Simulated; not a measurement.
Reaction (ligand exchange at a Ge–C bond): `[CH3][Zn][CH2][CH2][GeH3]` + `OB(O)O` → `OB(O)[O][GeH3]` + `C[CH2][Zn][CH3]`

Calculated with an electronic-structure code (gas phase, PBE0-D4/def2-TZVP geometries, no zero-point term in ΔE). CCSD(T)/CBS adds triple-zeta CCSD(T) − MP2 to the extrapolated MP2 energy (def2 sets, frozen cores). This one scheme is used for every species. Functionals use def2-TZVPP. For Ge outer-core shells are correlated without core-valence functions, which leaves a few kJ/mol of doubt a bond. Scalar relativity is left out up to krypton. One conformer a species, not always the lowest.

```tsv
species	B2PLYP energy (Eh)
`[CH3][Zn][CH2][CH2][GeH3]`	-3975.98746
`OB(O)O`	-252.44593
`OB(O)[O][GeH3]`	-2330.29024
`C[CH2][Zn][CH3]`	-1898.16228
```

(1) Work out ΔE.

Largest T1 diagnostic among the species: 0.013.

Results:

(1) ΔE = (-2330.29024) + (-1898.16228) − (-3975.98746) − (-252.44593) = -0.01913 Eh = -12.0 kcal/mol. CCSD(T)/CBS gives -9.4 kcal/mol.

The D4 term adds +1.2 kcal/mol with B3LYP and +0.7 kcal/mol with PBE0; it sums over pairs of atoms, weighted by their polarisabilities, and B3LYP, whose exchange is more repulsive, gets the larger term. In def2-TZVPP, CCSD(T) changes the Hartree–Fock value by +5.6 kcal/mol (the triples alone add +0.6 kcal/mol) and MP2 changes it by +6.0 kcal/mol.

B3LYP here is the variant with VWN-RPA as its local correlation; programs differ in this.

Wall times of runs on species here (7 to 15 atoms): PBE0-D4/def2-TZVPP single point (4 runs), 1.1 to 11 s each on 2 to 4 threads, plus one NVIDIA H100 GPU for one of the runs; PBE0-D4/def2-TZVP vibrational analysis (3 runs), 58 s to 3.3 min each on 2 to 4 threads, plus one NVIDIA H100 GPU for 2 of the runs. The processor was AMD EPYC 7R13 (where recorded). Some hosts and some GPUs were shared with other jobs. The program was a development build.
